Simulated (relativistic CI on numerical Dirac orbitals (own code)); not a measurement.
## Radial parameters of U⁶⁷⁺

Calculated at this level of theory: Dirac-Coulomb-Breit CI, separate exchange-only KLI orbitals for each configuration, model QED, unscaled Slater integrals (own radial code, finite nucleus).

Slater integrals F^k, G^k are unscaled and averaged over j, outside the closed core [Ne]; ζ comes from projecting the Hamiltonian with its Breit term on Σ l·s of the shell.

- 3s²3p⁶3d⁷: F^2(3d,3d) = 777920, F^4(3d,3d) = 502350, ζ(3d) = 628470 cm⁻¹; <r>(3d) = 0.1312, <r^2>(3d) = 0.01994 (bohr units).
- 3s²3p⁵3d⁸: ζ(3p) = 5.1017e+06, F^2(3d,3d) = 777150, F^4(3d,3d) = 501820, F^2(3p,3d) = 677090, G^1(3p,3d) = 722080, G^3(3p,3d) = 480460, ζ(3d) = 624880 cm⁻¹; <r>(3p) = 0.1444, <r^2>(3p) = 0.0243, <r>(3d) = 0.1313, <r^2>(3d) = 0.01998 (bohr units).
- 3s²3p⁴3d⁹: F^2(3p,3p) = 667140, ζ(3p) = 5.1006e+06, F^2(3p,3d) = 676730, G^1(3p,3d) = 722120, G^3(3p,3d) = 480360, ζ(3d) = 621300 cm⁻¹; <r>(3p) = 0.1444, <r^2>(3p) = 0.02433, <r>(3d) = 0.1314, <r^2>(3d) = 0.02001 (bohr units).

Question: Give the Racah parameters of the d shell in 3s²3p⁶3d⁷.

Answer: B = F²/49 − 5F⁴/441 = 10180 cm⁻¹ and C = 35F⁴/441 = 39869 cm⁻¹.

Averages of the first 10 configurations, taken without configuration mixing, which lowers the lowest level and can move excited configurations by several eV; other configurations of the list can lie among them:

| Configuration | Parity | States | Average energy above the lowest level (eV) |
| --- | --- | --- | --- |
| 3s²3p⁶3d⁷ | even | 120 | 250.1 |
| 3s²3p⁵3d⁸ | odd | 270 | 1163.7 |
| 3s²3p⁴3d⁹ | even | 150 | 2088.3 |
| 3s3p⁶3d⁸ | even | 90 | 2134.4 |
| 3p⁶3d⁹ | even | 10 | 4033.3 |
| 3s3p⁵3d⁹ | odd | 120 | 3045.7 |
| 3s²3p⁶3d⁶4s | even | 420 | 3222.0 |
| 3s²3p⁶3d⁶4p | odd | 1260 | 3592.4 |
| 3s²3p⁴3d⁸4s | even | 1350 | 5035.9 |
| 3s²3p⁶3d⁶4d | even | 2100 | 3944.7 |

Time and hardware: the run behind this took 2 s of wall time on one thread (processor not recorded).
